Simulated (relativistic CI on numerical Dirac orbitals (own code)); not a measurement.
Sensitivity of the levels of Fr²⁶⁺ to α and to the nuclear radius

Computed by Dirac-Coulomb-Breit CI, separate exchange-only KLI orbitals for each configuration, derivatives by finite differences, unscaled Slater integrals, QED left out (own radial code, finite nucleus).

Configurations in the expansion (outside the closed core [Kr] 4d10): 4f14 5s, 4f14 5p, 4f13 5s2, 4f14 5d, 4f12 5s 5p2, 4f13 5s 5p, 4f14 5f, 4f12 5s2 5p. Levels of other configurations are missing.

With x = (α/α₀)² − 1 an excitation energy changes as ω = ω₀ + qx; K = 2q/ω₀ is the relative enhancement. Terms are leading LS components, so labels can repeat. The field-shift factor is F = δν/δ⟨r²⟩ for the transition from the lowest level.

Lowest level 4f14 5s 2S_1/2.

```csv
Level,ω₀ (cm⁻¹),q (cm⁻¹),F (GHz/fm²)
4f14 5p 2P°_1/2,472566,99100,-1770
4f13 5s2 2F°_7/2,734745,-902400,2060
4f13 5s2 2F°_5/2,796952,-845300,2070
4f14 5p 2P°_3/2,869274,631200,-1950
4f13 5s 5p 4D_7/2,1141023,-809900,272
4f13 5s 5p 2G_7/2,1175690,-792700,260
4f13 5s 5p 4G_9/2,1177799,-798500,265
4f13 5s 5p 2D_5/2,1181384,-796500,262
4f13 5s 5p 4G_5/2,1205653,-753700,275
4f13 5s 5p 2D_5/2,1241990,-734700,265
4f13 5s 5p 2G_7/2,1242171,-741000,265
4f13 5s 5p 4F_3/2,1247143,-738900,269
4f13 5s 5p 4G_11/2,1538407,-263900,79.2
```

At this charge transitions that keep the count of f electrons are usually good to a few per cent. Levels that differ in their count of f electrons can be misplaced by several ten thousand cm⁻¹, since the correlation energy of f electrons is missing or only estimated; rates across such gaps can be off by orders of magnitude.

Q: Which transition from the lowest level has the largest |K|?

A: 4f13 5s2 2F°_7/2 at 734745 cm⁻¹, K = -2.46.
